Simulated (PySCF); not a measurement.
**One molecule, a ladder of functionals, a line**

Molecule: `C[NH][GeH2][O][SiH3]`, CH9GeNOSi.

Mapped SMILES: `[CH3:1][NH:2][GeH2:3][O:4][SiH3:5]`. Each H is labelled by its parent atom.

GIAO shieldings (ppm, equivalent atoms averaged) in PySCF 2.14.0 with density-fitted response routines on the PBE0-D3(BJ)/def2-SVP geometry, basis pcSseg-1, gas phase, non-relativistic:

```tsv
functional	exact exchange (%)	σ(C1)	σ(N2)	σ(Ge3)	σ(O4)
BLYP	0	137.9	205.0	1267.2	273.0
BP86	0	142.7	211.0	1271.2	278.5
PBE	0	143.3	211.3	1278.3	279.6
B3LYP	20	143.3	217.1	1317.3	288.8
PBE0	25	149.3	225.3	1342.2	297.7
mPW1PW91	25	148.4	224.4	1337.4	296.9
HF	100	159.6	251.2	1529.1	329.6
```

**Question.** Fit each shielding as a line in the percentage of exact exchange.

**Answer.** σ(C1) = 141.9 + 0.18 x (rms 2.3 ppm); σ(N2) = 210.5 + 0.42 x (rms 3.1 ppm); σ(Ge3) = 1272.2 + 2.57 x (rms 4.4 ppm); σ(O4) = 279.2 + 0.53 x (rms 3.7 ppm). The functionals also differ in their semilocal parts, which the line can't hold; Hartree–Fock has no correlation at all.

**Question.** What does the line predict for BHandHLYP (50 %), and what does the run give?

**Answer.** σ(C1): 150.9 predicted, 149.9 computed; σ(N2): 231.5 predicted, 231.7 computed; σ(Ge3): 1400.7 predicted, 1396.8 computed; σ(O4): 305.7 predicted, 307.1 computed ppm.

Run times: 8 timed runs behind this (inputs of 14 atoms) needed 9.6 to 38 s of wall time each (median 21 s), on one thread of various Arm Neoverse processors. Of these: HF/pcSseg-1 NMR shielding, 9.6 s; BHandHLYP/pcSseg-1 NMR shielding, 17 s; BLYP/pcSseg-1 NMR shielding, 26 s; PBE0/pcSseg-1 NMR shielding, 38 s. This isn't a like-for-like benchmark. The hosts were shared with other jobs, which can slow a run.
